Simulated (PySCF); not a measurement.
HF$_{2}$O, charge +1, singlet, at a GFN2-xTB geometry; DF-PBE0/6-311++G** in PySCF.

The PySCF input:
```python
from pyscf import gto, scf, dft
import numpy

mol = gto.M(
    atom='''
F    -0.021022    1.090998   -0.294972
O     0.159189    0.002840    0.494662
F    -0.050006   -1.095741   -0.273088
H    -0.634258    0.019968    1.155242
''',
    basis='6-311++g**',
    charge=1,
    spin=0,
    verbose=4,
)
print('smallest overlap eigenvalue', numpy.linalg.eigvalsh(mol.intor('int1e_ovlp'))[0])

mf = dft.RKS(mol)
mf.xc = 'pbe0'
mf = mf.density_fit(auxbasis='def2-universal-jkfit')
mf = scf.addons.remove_linear_dep_(mf, threshold=1e-2, lindep=1e-2)
mf.kernel()
```

The log (banner, timings and long lists left out):

```
PySCF version 2.14.0

[INPUT] verbose = 4
[INPUT] num. atoms = 4
[INPUT] num. electrons = 26
[INPUT] charge = 1
[INPUT] spin (= nelec alpha-beta = 2S) = 0
[INPUT] symmetry False subgroup None
[INPUT] Mole.unit = angstrom
[INPUT] Symbol           X                Y                Z      unit          X                Y                Z       unit  Magmom
[...]
nuclear repulsion = 84.8758523948497
number of shells = 35
number of NR pGTOs = 114
number of NR cGTOs = 73
basis = 6-311++g**
ecp = {}
input.py:21: DeprecationWarning: remove_linear_dep_ is deprecated and will be removed in a future release. Linear dependency handling is now built into the SCF procedure by default. Linear dependency removal can be controlled using the following settings:
  pyscf.scf.hf.remove_overlap_zero_eigenvalue = True
  pyscf.scf.hf.overlap_zero_eigenvalue_threshold = 1e-6

  mf = scf.addons.remove_linear_dep_(mf, threshold=1e-2, lindep=1e-2)
smallest overlap eigenvalue 0.0006272599336627321
Applying remove_linear_dep_ on SCF object.
Using canonical orthogonalization with threshold 0.01

******** <class 'pyscf.df.df_jk.DFRKS'> ********
method = DFRKS
initial guess = minao
damping factor = 0
level_shift factor = 0
DIIS = <class 'pyscf.scf.diis.CDIIS'>
diis_start_cycle = 1
diis_space = 8
diis_damp = 0
SCF conv_tol = 1e-09
SCF conv_tol_grad = None
SCF max_cycles = 50
direct_scf = False
XC library pyscf.dft.libxc version 7.1.2
    S. Lehtola, C. Steigemann, M. J. T. Oliveira, and M. A. L. Marques,  SoftwareX 7, 1–5 (2018)
XC functionals = pbe0
    C. Adamo and V. Barone,  J. Chem. Phys. 110, 6158 (1999)
    M. Ernzerhof and G. E. Scuseria,  J. Chem. Phys. 110, 5029 (1999)
radial grids:
    Treutler-Ahlrichs [JCP 102, 346 (1995); DOI:10.1063/1.469408] (M4) radial grids

becke partition: Becke, JCP 88, 2547 (1988); DOI:10.1063/1.454033
pruning grids: <function nwchem_prune>
grids dens level: 3
symmetrized grids: False
atomic radii adjust function: <function treutler_atomic_radii_adjust>
small_rho_cutoff = 0
Set gradient conv threshold to 3.16228e-05
Initial guess from minao.
tot grids = 52416
******** <class 'pyscf.df.df.DF'> ********
auxbasis = def2-universal-jkfit
init E= -275.516042221693
[...]
cycle= 1 E= -274.496697809099  delta_E= 1.02  |g|=  0.9  |ddm|= 1.76
[...]
cycle= 2 E= -274.170979145114  delta_E= 0.326  |g|= 1.76  |ddm|= 1.14
[...]
cycle= 3 E= -274.644653124692  delta_E= -0.474  |g|= 0.152  |ddm|= 0.692
[...]
cycle= 4 E= -274.647075446029  delta_E= -0.00242  |g|= 0.0627  |ddm|= 0.0805
[...]
cycle= 5 E= -274.647606135881  delta_E= -0.000531  |g|= 0.00966  |ddm|= 0.0298
[...]
cycle= 6 E= -274.647618309943  delta_E= -1.22e-05  |g|= 0.00408  |ddm|= 0.00456
[...]
cycle= 7 E= -274.647618264088  delta_E= 4.59e-08  |g|= 0.0042  |ddm|= 0.00163
[...]
cycle= 8 E= -274.647617801547  delta_E= 4.63e-07  |g|= 0.00453  |ddm|= 0.000729
[...]
cycle= 9 E= -274.647617714527  delta_E= 8.7e-08  |g|= 0.00457  |ddm|= 0.000343
[...]
cycle= 10 E= -274.647617827574  delta_E= -1.13e-07  |g|= 0.00449  |ddm|= 9.2e-05
[...]
cycle= 11 E= -274.647617656782  delta_E= 1.71e-07  |g|= 0.00461  |ddm|= 0.000513
[...]
cycle= 12 E= -274.647617587609  delta_E= 6.92e-08  |g|= 0.00468  |ddm|= 0.000743
[...]
cycle= 13 E= -274.647617880965  delta_E= -2.93e-07  |g|= 0.00439  |ddm|= 0.000437
[...]
cycle= 14 E= -274.647617806776  delta_E= 7.42e-08  |g|= 0.00399  |ddm|= 0.00168
[...]
cycle= 15 E= -274.64761742258  delta_E= 3.84e-07  |g|= 0.0038  |ddm|= 0.00102
[...]
cycle= 16 E= -274.647618083094  delta_E= -6.61e-07  |g|= 0.00395  |ddm|= 0.00223
[...]
cycle= 17 E= -274.647616673194  delta_E= 1.41e-06  |g|= 0.00522  |ddm|= 0.0018
[...]
cycle= 18 E= -274.647616591136  delta_E= 8.21e-08  |g|= 0.00506  |ddm|= 0.0018
[...]
cycle= 19 E= -274.647617183234  delta_E= -5.92e-07  |g|= 0.00453  |ddm|= 0.0024
[...]
cycle= 20 E= -274.647616927088  delta_E= 2.56e-07  |g|= 0.0047  |ddm|= 0.000323
[...]
cycle= 21 E= -274.647616860797  delta_E= 6.63e-08  |g|= 0.00474  |ddm|= 0.000358
[...]
cycle= 22 E= -274.647616935282  delta_E= -7.45e-08  |g|= 0.00478  |ddm|= 0.000246
[...]
cycle= 23 E= -274.647618106722  delta_E= -1.17e-06  |g|= 0.00378  |ddm|= 0.00125
[...]
cycle= 24 E= -274.647618284297  delta_E= -1.78e-07  |g|= 0.00358  |ddm|= 0.00102
[...]
cycle= 25 E= -274.647618333104  delta_E= -4.88e-08  |g|= 0.00386  |ddm|= 0.000803
[...]
cycle= 26 E= -274.64761725141  delta_E= 1.08e-06  |g|= 0.00378  |ddm|= 0.00233
[...]
cycle= 27 E= -274.647614305887  delta_E= 2.95e-06  |g|= 0.00625  |ddm|= 0.00424
[...]
cycle= 28 E= -274.647617642723  delta_E= -3.34e-06  |g|= 0.0044  |ddm|= 0.00308
[...]
cycle= 29 E= -274.64761744304  delta_E= 2e-07  |g|= 0.00428  |ddm|= 0.000988
[...]
cycle= 30 E= -274.647617133745  delta_E= 3.09e-07  |g|= 0.0044  |ddm|= 0.000862
[...]
cycle= 31 E= -274.647617166734  delta_E= -3.3e-08  |g|= 0.00411  |ddm|= 0.000816
[...]
cycle= 32 E= -274.647616654971  delta_E= 5.12e-07  |g|= 0.00456  |ddm|= 0.000658
[...]
cycle= 33 E= -274.647616495174  delta_E= 1.6e-07  |g|= 0.00457  |ddm|= 0.000589
[...]
cycle= 34 E= -274.647616999629  delta_E= -5.04e-07  |g|= 0.00483  |ddm|= 0.00174
[...]
cycle= 35 E= -274.647616960152  delta_E= 3.95e-08  |g|= 0.00482  |ddm|= 0.000138
[...]
cycle= 36 E= -274.647614604983  delta_E= 2.36e-06  |g|= 0.00608  |ddm|= 0.00203
[...]
cycle= 37 E= -274.64761651899  delta_E= -1.91e-06  |g|= 0.00489  |ddm|= 0.00212
[...]
cycle= 38 E= -274.647617035251  delta_E= -5.16e-07  |g|= 0.00421  |ddm|= 0.00137
[...]
cycle= 39 E= -274.647617210982  delta_E= -1.76e-07  |g|= 0.00441  |ddm|= 0.00149
[...]
cycle= 40 E= -274.647617951328  delta_E= -7.4e-07  |g|= 0.00399  |ddm|= 0.00117
[...]
cycle= 41 E= -274.647617794686  delta_E= 1.57e-07  |g|= 0.0041  |ddm|= 0.00106
[...]
cycle= 42 E= -274.647617406347  delta_E= 3.88e-07  |g|= 0.00436  |ddm|= 0.000953
[...]
cycle= 43 E= -274.647618972061  delta_E= -1.57e-06  |g|= 0.00317  |ddm|= 0.00184
[...]
cycle= 44 E= -274.64761896245  delta_E= 9.61e-09  |g|= 0.00344  |ddm|= 0.00173
[...]
cycle= 45 E= -274.647618442637  delta_E= 5.2e-07  |g|= 0.00392  |ddm|= 0.00103
[...]
cycle= 46 E= -274.647619708036  delta_E= -1.27e-06  |g|= 0.00235  |ddm|= 0.00174
[...]
cycle= 47 E= -274.647617981533  delta_E= 1.73e-06  |g|= 0.00418  |ddm|= 0.00224
[...]
cycle= 48 E= -274.647617103569  delta_E= 8.78e-07  |g|= 0.00453  |ddm|= 0.00136
[...]
cycle= 49 E= -274.647618002575  delta_E= -8.99e-07  |g|= 0.0042  |ddm|= 0.00221
[...]
cycle= 50 E= -274.647617851499  delta_E= 1.51e-07  |g|= 0.00433  |ddm|= 0.000766
SCF not converged.
SCF energy = -274.647617851499
```

Convergence was not reached.
